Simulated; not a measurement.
Values are calculated unless marked as measured or tabulated.
Task: The table gives one normalised radial function P(r) = r R(r) of Th in [Rn] 6d2 7s2 (r in bohr). Level of theory: scalar-relativistic Kohn-Sham, PW91, spin-unpolarised, spherical densities, point nucleus (a radial shooting solver on a logarithmic mesh with Libxc functionals).

r	P
0.0018	0.0001
0.002955	0.0004
0.004853	0.0015
0.008033	0.0054
0.01319	0.0190
0.02166	0.0610
0.03586	0.1714
0.05888	0.3625
0.09747	0.4523
0.1601	0.0074
0.2628	-0.6469
0.4351	-0.0479
0.7145	1.1202
1.183	0.8665
1.942	0.1827
3.189	0.0085
5.279	0.0000
8.669	0.0000
14.24	0.0000

Which n and l does it have? It may be an empty orbital.

Result: n = 5, l = 2: the number of nodes gives n - l - 1 = 2, the rise at small r (about r^(l+1), flatter next to the nucleus through relativity) gives l, and the extent must fit the shell. The curve is that of 5d. 5d: eigenvalue -90.933 eV, 2 radial nodes at r = 0.161, 0.443 bohr, <r> = 0.929 bohr, 90 % of the charge inside 1.35 bohr.

Timing: the calculation behind this took 0.24 s of wall time on one thread of Intel Xeon Platinum 8488C. The host was shared with other jobs.
